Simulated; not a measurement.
A nudged elastic band was laid between two geometries of CH$_{6}$BFO (10 atoms, charge 0, multiplicity 1).

Method: RKS PBE0-D4/6-31G*.

```json
{"movable images": "5", "climbing image": "yes", "spring": "5.0 eV/Å²", "optimiser": "quadratic models (default)", "start path": "through a guess of the saddle point", "force threshold": "0.05 eV/Å", "iteration limit": "60", "end points": "relaxed"}
```

Initial state:

```xyz
10
Properties=species:S:1:pos:R:3
B 0.075 -0.007 0.145
F 0.139 -0.663 1.357
C 1.395 -0.013 -0.734
H 1.531 -1.008 -1.177
H 1.351 0.700 -1.566
H 2.307 0.191 -0.153
H -1.007 -0.056 -0.392
O 0.010 1.678 0.735
H 0.881 1.842 1.129
H -0.608 1.632 1.483
```

Final state:

```xyz
10
Properties=species:S:1:pos:R:3
B 0.157 0.620 -0.290
F -0.652 -0.391 2.343
C 1.493 0.113 -0.925
H 1.581 -0.969 -0.759
H 1.476 0.244 -2.014
H 2.403 0.587 -0.537
H -0.920 0.240 -0.648
O 0.119 1.552 0.718
H 1.008 1.835 0.978
H -0.588 0.467 1.962
```

(1) What changes between the two ends?

(2) Give the energies along the band, and the barrier.

(3) What is the geometry of the highest image?

(4) What are the harmonic wavenumbers there?

The band took 12 iterations and roughly 2.7 core-minutes.

Answers

(1) Bonds broken: B1–F2, O8–H10. Bonds formed: F2–H10. CH6BFO becomes CH5BO + FH.

(2) It converged. The highest image is number 3 of 0 to 6, 77.7 kJ/mol above the first end and 40.1 kJ/mol above the last; the last end lies 37.7 kJ/mol above the first. A vibrational analysis at the climbing image gives one clearly imaginary mode, 764i cm⁻¹: a first-order saddle point. The orbitals stay closed-shell, which can raise the energy where a bond breaks towards radicals; this wasn't checked here.

| image | path coordinate (Å) | energy (kJ/mol) | B1–F2 (Å) | O8–H10 (Å) | F2–H10 (Å) |
| --- | --- | --- | --- | --- | --- |
| 0 | 0.00 | 0.0 | 1.38 | 0.97 | 2.42 |
| 1 | 0.54 | 1.0 | 1.38 | 0.97 | 2.20 |
| 2 | 1.08 | 14.9 | 1.43 | 0.99 | 1.69 |
| 3 | 1.62 | 77.7 | 1.69 | 1.31 | 1.10 |
| 4 | 2.25 | 44.9 | 2.33 | 1.77 | 0.95 |
| 5 | 2.88 | 38.6 | 2.74 | 1.83 | 0.94 |
| 6 | 3.52 | 37.7 | 2.93 | 1.80 | 0.94 |

(3) 
```xyz
10
Properties=species:S:1:pos:R:3
B 0.004 0.339 0.004
F -0.030 -0.400 1.527
C 1.377 0.032 -0.700
H 1.468 -1.029 -0.958
H 1.447 0.589 -1.643
H 2.252 0.297 -0.091
H -1.046 0.052 -0.492
O -0.083 1.642 0.760
H 0.779 2.082 0.765
H -0.092 0.692 1.655
```

(4) 764i, 179, 255, 358, 549, 577, 769, 806, 839, 905, 989, 1082, 1195, 1251, 1284, 1386, 1496, 1508, 2051, 2673, 3052, 3123, 3151, 3802 cm⁻¹.

Time of the run: 2.7 min on 1 thread of Arm Neoverse V1 (shared host), peak memory 0.14 GiB.
